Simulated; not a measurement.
The numbers below are computed, except where a source is named.
All-electron atom: Ce+ in [Kr] 4d10 4f1 5s1 5p6 5d2 6p1 (not the ground configuration). Code: a radial shooting solver on a logarithmic mesh with Libxc functionals. Model: non-relativistic Kohn-Sham, SCAN, spin-unpolarised, spherical densities, point nucleus; meta-GGA in the generalised Kohn-Sham scheme; relativity is left out, which matters for an element this heavy.

Unscreened Slater integrals over Kohn-Sham orbitals (cm^-1).

\begin{tabular}{lr}
integral & value \\ \hline
F0(6p,6p) & 40106 \\
F2(6p,6p) & 22243 \\
F0(6p,5d) & 48453 \\
F2(6p,5d) & 16484 \\
G1(6p,5d) & 8020.2 \\
G3(6p,5d) & 6385.9 \\
F0(6p,4f) & 52166 \\
F2(6p,4f) & 6465.1 \\
G2(6p,4f) & 1602.2 \\
G4(6p,4f) & 1459.7 \\
F0(6p,5p) & 50326 \\
F2(6p,5p) & 11542 \\
G0(6p,5p) & 2008.0 \\
G2(6p,5p) & 2728.6 \\
F0(5d,5d) & 80010 \\
F2(5d,5d) & 41517 \\
F4(5d,5d) & 27446 \\
F0(5d,4f) & 101620 \\
F2(5d,4f) & 28060 \\
F4(5d,4f) & 14246 \\
G1(5d,4f) & 14147 \\
G3(5d,4f) & 11381 \\
G5(5d,4f) & 8664.8 \\
F0(5d,5p) & 91993 \\
F2(5d,5p) & 45058 \\
G1(5d,5p) & 53369 \\
G3(5d,5p) & 33056 \\
F0(4f,4f) & 202490 \\
F2(4f,4f) & 95601 \\
F4(4f,4f) & 59846 \\
F6(4f,4f) & 43015 \\
F0(4f,5p) & 133640 \\
F2(4f,5p) & 48229 \\
G2(4f,5p) & 25872 \\
G4(4f,5p) & 19974 \\
F0(5p,5p) & 112610 \\
F2(5p,5p) & 61048 \\
\end{tabular}

Derived for the open shells (J is the average intra-shell exchange parameter used in DFT+U). 4f: F4/F2 = 0.626, F6/F2 = 0.450, J = (286 F2 + 195 F4 + 250 F6)/6435 = 7734 cm^-1. 5d: Racah B = F2/49 - 5 F4/441 = 536.1 cm^-1, C = 35 F4/441 = 2178 cm^-1, C/B = 4.06, F4/F2 = 0.661, J = (F2 + F4)/14 = 4926 cm^-1. 6p: J = F2/5 = 4449 cm^-1.

Run time: the calculation behind this needed 0.15 s of wall time on one thread (processor not recorded).
